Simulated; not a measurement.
A set of 12 reactions (redistribution), with CCSD(T)/CBS values in kJ/mol:

```
                                                                                     reaction      ΔE
   `[NH2][AlH][SiH](F)[SiH3]` + `CC(F)[SiH3]` → `C[CH]([SiH3])[AlH][NH2]` + `F[SiH](F)[SiH3]`  -242.7
              `C[SiH](N)[SiH2]O` + `B[SiH2]O[SiH2]F` → `O[SiH2]O[SiH2]F` + `B[SiH2][SiH](C)N`   -46.3
                        `[SiH3]N[SiH3]` + `NC(F)O[SiH2]F` → `NC(F)O[SiH3]` + `F[SiH2]N[SiH3]`    -4.9
                                                `CBCSC` + `OBS[SiH3]` → `CBBO` + `CSCS[SiH3]`   153.3
                                  `OP[SiH2][SiH3]` + `OC=[Se]` → `[SiH3]C=[Se]` + `O[SiH2]PO`  -115.3
                               `CBSCN` + `[SiH3][GaH][SH]` → `BSCN` + `[CH3][Ga]([SiH3])[SH]`    19.9
       `[SiH3]N[SiH3]` + `O[Si@H](Cl)C[Si@H](O)Cl` → `[SiH3]N[SiH2]Cl` + `O[SiH2]C[SiH](O)Cl`    -4.6
                 `[SiH3][GeH2][SH]` + `C[C](=O)[GaH2]` → `C[SiH2][GeH2][SH]` + `O=[CH][GaH2]`    -2.3
        `[BH2][Zn][CH2]C` + `[NH2][GeH]([F])[Cl]` → `[BH2][Zn][NH2]` + `C[CH2][GeH]([F])[Cl]`   -39.8
`[CH3][SnH2][F]` + `CC(C)(C)[NH][In]([F])[F]` → `[CH3][SnH]([F])[NH]C(C)(C)C` + `[F][InH][F]`    -1.3
                              `C[SiH](O)C=O` + `CO[BH][ZnH]` → `CO[SiH](O)C=O` + `C[BH][ZnH]`    40.4
                                          `CB(F)BC=N` + `B[SiH2]F` → `BBC=N` + `CB(F)[SiH2]F`   -11.8
```

Gas-phase electronic energies from the program, PBE0-D4/def2-TZVP geometries. CCSD(T)/CBS adds triple-zeta CCSD(T) − MP2 to the extrapolated MP2 energy (def2 sets, frozen cores). This one scheme is used for every species. Functionals use def2-TZVPP. B3LYP here is the variant with VWN-RPA as its local correlation; programs differ in this. Elements past krypton have def2 core potentials. For Ga, Ge, In, Se, Sn outer-core shells are correlated without core-valence functions, which leaves a few kJ/mol of doubt a bond. Scalar relativity is left out up to krypton. One conformer a species, not always the lowest.

Give the mean, mean absolute and largest difference (level minus CCSD(T)/CBS, kJ/mol) for: r2SCAN-D4, ωB97X-V, ωB97M-V, B2PLYP, r2SCAN, PBE0, B3LYP, SCS-MP2/def2-TZVPP, CCSD/def2-TZVPP, HF/def2-QZVPP, MP2/def2-QZVPP, SCS-MP2/def2-QZVPP, HF/CBS(def2), CCSD/CBS(def2). (An estimate is asked.)

The calculation gave: 
```
             level  mean  mean absolute  largest
         r2SCAN-D4   4.1            6.7     28.4
           ωB97X-V   3.3            4.6     16.4
           ωB97M-V   1.5            3.0      7.7
            B2PLYP   2.4            2.8      7.1
            r2SCAN   4.5            6.9     28.2
              PBE0   6.6            7.8     34.2
             B3LYP   4.7            5.6     20.7
SCS-MP2/def2-TZVPP  -0.9            3.1     -9.9
   CCSD/def2-TZVPP   0.8            1.6      5.0
     HF/def2-QZVPP   0.6            4.9    -15.0
    MP2/def2-QZVPP  -2.4            3.5    -20.4
SCS-MP2/def2-QZVPP  -1.9            3.1    -12.0
      HF/CBS(def2)   0.6            4.9    -15.0
    CCSD/CBS(def2)  -0.6            1.0     -3.9
```

The largest T1 diagnostic in the set is 0.017, for `C[C](=O)[GaH2]` (customary mark 0.02).

CCSD(T)/CBS is a level of theory with its own doubt, and the functionals carry their triple-zeta basis error, so these figures describe this set and don't rank the functionals.

Wall times of runs on species here (4 to 22 atoms): PBE0-D4/def2-TZVPP single point (47 runs), 1.1 to 8 s each on 2 to 6 threads, plus one NVIDIA H100 GPU for 4 of the runs; wB97X-V/def2-TZVPP single point (47 runs), 3 to 14 s each on 2 to 6 threads, plus one NVIDIA H100 GPU for 4 of the runs; wB97M-V/def2-TZVPP single point (47 runs), 3.9 to 23 s each on 2 to 6 threads, plus one NVIDIA H100 GPU for 4 of the runs; CCSD(T)/def2-QZVPP single point (2 runs), 13 to 17 s each on one NVIDIA H100 GPU, with 2 threads; PBE0-D4/def2-TZVP relaxation (47 runs), 6.5 s to 1.7 min each on 2 to 6 threads, plus one NVIDIA H100 GPU for 6 of the runs; PBE0-D4/def2-TZVP vibrational analysis (29 runs), 31 s to 4.4 min each on 2 to 4 threads, plus one NVIDIA H100 GPU for one of the runs. They ran on various AMD EPYC, Arm Neoverse and Intel Xeon processors (where recorded). Some hosts and some GPUs were shared, and the program was a development build.
